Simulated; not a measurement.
Calculated with an electronic-structure code (gas phase, PBE0-D4/def2-TZVP geometries, no zero-point term in ΔE). CBS: MP2 limit from def2 TZ/QZ plus the TZ coupled-cluster correction, frozen cores. Functionals use def2-TZVPP. HSE06 is defined as in plane-wave codes. For Ge outer-core shells are correlated without core-valence functions, which leaves a few kJ/mol of doubt a bond. Scalar relativity is left out up to krypton. Each species was taken in one conformer, which may not be the lowest.

Consider the formal exchange of groups at the Si–C bond: `[SiH3][CH]1[CH2][GeH2]1` + `CCCCl` → `[SiH3]CCCCl` + `[CH2]1[CH2][GeH2]1`.

```tsv
level	ΔE (kJ/mol)	difference from CCSD(T)/CBS
r2SCANh-D4	21.4	-2.0
BHLYP-D4	23.2	-0.2
ωB97M-V	20.2	-3.2
revPBE	18.6	-4.8
HSE06	19.9	-3.5
BHLYP	20.0	-3.4
CAM-B3LYP	18.4	-5.0
RPA@PBE/def2-TZVPP	21.5	-1.9
CCSD(T)/def2-TZVPP	22.1	-1.3
MP2/def2-QZVPP	25.6	2.2
CCSD(T)/CBS	23.4	0
```

Largest T1 diagnostic among the species: 0.011.

Leaving LDA and LC-ωPBE aside and taking each functional with its dispersion term where it has one, the values, not all of them listed here, spread over 3.5 kJ/mol, from CAM-B3LYP-D4 to BHLYP-D4.

CCSD(T)/CBS has its own doubt, a few kJ/mol and more with outer-core shells, so smaller differences from it don't rank the levels.

Wall-clock times of runs on species here (9 to 14 atoms): LC-wPBE/def2-TZVPP single point (4 runs), 3 to 3.7 s each; CCSD(T)/def2-TZVPP single point (4 runs), 79 s to 7.6 min each. They ran on 2 to 4 threads of Arm Neoverse V1 or Intel Xeon at 2.6 GHz. The hosts were shared, so the times are rough. The program was a development build.
